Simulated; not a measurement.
The numbers below are computed, except where a source is named.
Species: Ds. Configuration: [Rn] 5f14 6d9 7s1 (a chosen configuration; the ground configuration is not known).

Level of theory: scalar-relativistic Kohn-Sham, LDA (Slater exchange, Perdew-Wang correlation), spin-polarised, spherical densities, finite nucleus; open shells are filled with parallel spins first (spin-orbit coupling, left out, can overturn this in heavy ions); Fermi nuclear charge, rms radius 6.05 fm (estimated from 0.836 A^(1/3) + 0.57 fm) (a radial shooting solver on a logarithmic mesh with Libxc functionals).

Energy parts (hartree):
part                        energy
total                  -44653.2519
kinetic                 58150.4239
electron-nucleus      -118187.7680
Hartree                 16022.5990
exchange-correlation     -638.5069

Orbitals (lengths in bohr, moments of r in powers of bohr):
orbital  occ.  eigenvalue (hartree)       <r^4>   <1/r>
1s up       1             -6717.299   7.004e-08   178.3
1s down     1             -6717.299   7.004e-08   178.3
2s up       1             -1355.016   8.636e-06   42.13
2s down     1             -1355.014   8.636e-06   42.13
2p up       3             -1032.025  0.00001010   30.60
2p down     3             -1032.024  0.00001010   30.60
3s up       1             -361.0613   0.0003066   15.09
3s down     1             -361.0605   0.0003066   15.09
3p up       3             -274.6504   0.0004424   11.96
3p down     3             -274.6496   0.0004424   11.96
3d up       5             -219.9830   0.0003551   10.80
3d down     5             -219.9820   0.0003551   10.80
4s up       1             -101.7760    0.005751   6.605
4s down     1             -101.7747    0.005751   6.605
4p up       3             -73.78820    0.009158   5.421
4p down     3             -73.78691    0.009158   5.421
4d up       5             -52.99003     0.01114   4.856
4d down     5             -52.98859     0.01114   4.856
4f up       7             -33.36541     0.01027   4.502
4f down     7             -33.36405     0.01027   4.502
5s up       1             -25.71586     0.08437   3.125
5s down     1             -25.71333     0.08437   3.125
5p up       3             -16.42555      0.1528   2.570
5p down     3             -16.42296      0.1528   2.570
5d up       5              -8.92259      0.2678   2.188
5d down     5              -8.91956      0.2675   2.188
5f up       7              -2.05403      0.7569   1.729
5f down     7              -2.04870      0.7508   1.731
6s up       1              -4.35909       1.581   1.397
6s down     1              -4.34924       1.572   1.398
6p up       3              -1.95562       4.253   1.067
6p down     3              -1.93786       4.204   1.070
6d up       5              -0.23143       38.67  0.6733
6d down     4              -0.20240       40.66  0.6746
7s up       1              -0.31657       98.18  0.4813
7s down     0              -0.28568       106.4  0.4761
7p up       0              -0.04189        1251  0.2725
7p down     0              -0.02798        2011  0.2514

The highest occupied level is 6d down at -5.508 eV. The configuration is held as typed, so some empty levels lie below it. Summed over all electrons, <r^2> = 79.38 bohr^2, which gives a Langevin (diamagnetic) susceptibility term of -62.9 x 10^-6 cm^3/mol. The density falls to 0.001 e/bohr^3 at r = 4.43 bohr.

Run time: the run behind this needed 0.51 s (wall time) on one thread (processor not recorded).
